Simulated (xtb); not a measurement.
xtb input:

```bash
xtb mol.xyz --gfn 2 --ohess tight --chrg 0 --uhf 1
```
mol.xyz:
```
6

Si     0.06438904    -0.38592073     0.25715462
H     -0.15603956     0.99361510    -0.64405387
H     -0.70711700    -0.22877916     1.54027472
H      1.51268613    -0.63101177     0.57814751
H     -0.46599427    -1.52965120    -0.50922143
H     -0.22378768     1.81564200    -1.24586517
```

Q: Predict the final energy.

A: -4.17640 Eh (GFN2-xTB).
